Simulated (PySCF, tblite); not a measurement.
Isomers of C6H11ClO2S, one GFN2-xTB conformer each. Single-point energies are computed at PBE0/pcSseg-1 (PySCF, gas phase, no added dispersion term), electronic only.

```
                          SMILES  GFN2-xTB relative energy (kcal/mol)
             O=S(=O)(Cl)C1CCCCC1                                  0.0
C=C[C@@H](C)[C@@H](C)S(=O)(=O)Cl                                 30.8
          C=CCC(C)(C)S(=O)(=O)Cl                                 26.1
        C=C[C@H](CC)CS(=O)(=O)Cl                                 37.2
```

Conformers: `[O:1]=[S:2](=[O:3])([Cl:4])[CH:5]1[CH2:6][CH2:7][CH2:8][CH2:9][CH2:10]1` with O1–S2–C5–C6 -52°, S2–C5–C6–C7 -177°, C5–C6–C7–C8 56°, C6–C7–C8–C9 -58°, C7–C8–C9–C10 58°; `[CH2:1]=[CH:2][C@@H:3]([CH3:4])[C@@H:5]([CH3:6])[S:7](=[O:8])(=[O:9])[Cl:10]` with C1–C2–C3–C4 132°, C2–C3–C5–C6 -57°, C3–C5–S7–O8 -87°; `[CH2:1]=[CH:2][CH2:3][C:4]([CH3:5])([CH3:6])[S:7](=[O:8])(=[O:9])[Cl:10]` with C1–C2–C3–C4 -115°, C2–C3–C4–C5 -62°, C3–C4–S7–O8 58°; `[CH2:1]=[CH:2][C@H:3]([CH2:4][CH3:5])[CH2:6][S:7](=[O:8])(=[O:9])[Cl:10]` with C1–C2–C3–C4 -111°, C2–C3–C4–C5 -69°, C2–C3–C6–S7 -179°, C3–C6–S7–O8 -93°.

Question: What does PBE0/pcSseg-1 give for the same structures?

Answer: 
| SMILES | PBE0/pcSseg-1 E (Eh) | PBE0/pcSseg-1 (kcal/mol) | GFN2-xTB (kcal/mol) | point group |
| --- | --- | --- | --- | --- |
| O=S(=O)(Cl)C1CCCCC1 | -1243.24771 | 0.0 | 0.0 | Cs |
| C=CCC(C)(C)S(=O)(=O)Cl | -1243.20589 | 26.2 | 26.1 | C1 |
| C=C[C@@H](C)[C@@H](C)S(=O)(=O)Cl | -1243.20387 | 27.5 | 30.8 | C1 |
| C=C[C@H](CC)CS(=O)(=O)Cl | -1243.20177 | 28.8 | 37.2 | C1 |

Both levels put the same isomer lowest; measured from each level's own lowest isomer, the values differ by up to 8.4 kcal/mol (C=C[C@H](CC)CS(=O)(=O)Cl: 37.2 against 28.8). As drawn, the highest has a C=C bond outside aromatic rings, which the lowest lacks. Neighbours under 2.5 kcal/mol apart (C=CCC(C)(C)S(=O)(=O)Cl and C=C[C@@H](C)[C@@H](C)S(=O)(=O)Cl; C=C[C@@H](C)[C@@H](C)S(=O)(=O)Cl and C=C[C@H](CC)CS(=O)(=O)Cl) can change places with a better method, another conformer or zero-point energy.

Question: Which frontier levels, dipoles and rotational constants go with these structures?

Answer: 
| SMILES | HOMO (eV, PBE0/pcSseg-1) | LUMO (eV) | dipole (D) | A, B, C (MHz) |
| --- | --- | --- | --- | --- |
| O=S(=O)(Cl)C1CCCCC1 | -8.88 | -1.27 | 5.05 | 1745, 668.5, 660.6 |
| C=CCC(C)(C)S(=O)(=O)Cl | -7.66 | -1.17 | 4.45 | 1531, 880.5, 742.6 |
| C=C[C@@H](C)[C@@H](C)S(=O)(=O)Cl | -7.76 | -1.16 | 4.37 | 1602, 773.8, 655.8 |
| C=C[C@H](CC)CS(=O)(=O)Cl | -8.11 | -1.40 | 4.12 | 1622, 616.9, 526.9 |

Question: What happens when harmonic zero-point energies from GFN2-xTB frequencies are added?

Answer: 
```json
{"SMILES": "O=S(=O)(Cl)C1CCCCC1", "ZPE (kcal/mol)": "105.8", "electronic (kcal/mol)": "0.0", "with ZPE (kcal/mol)": "0.0"}
{"SMILES": "C=CCC(C)(C)S(=O)(=O)Cl", "ZPE (kcal/mol)": "102.0", "electronic (kcal/mol)": "26.2", "with ZPE (kcal/mol)": "22.5"}
{"SMILES": "C=C[C@@H](C)[C@@H](C)S(=O)(=O)Cl", "ZPE (kcal/mol)": "102.4", "electronic (kcal/mol)": "27.5", "with ZPE (kcal/mol)": "24.1"}
{"SMILES": "C=C[C@H](CC)CS(=O)(=O)Cl", "ZPE (kcal/mol)": "102.7", "electronic (kcal/mol)": "28.8", "with ZPE (kcal/mol)": "25.7"}
```

The zero-point energies span 3.8 kcal/mol. The order is unchanged.

Wall time of the runs with 21 atoms in the input, where recorded: PBE0/pcSseg-1 NMR shielding in PySCF (4 runs), 52 to 60 s each. They ran on one thread of Arm Neoverse V1 or Arm Neoverse V2 (where recorded). Some hosts were shared with other jobs, which can slow a run.
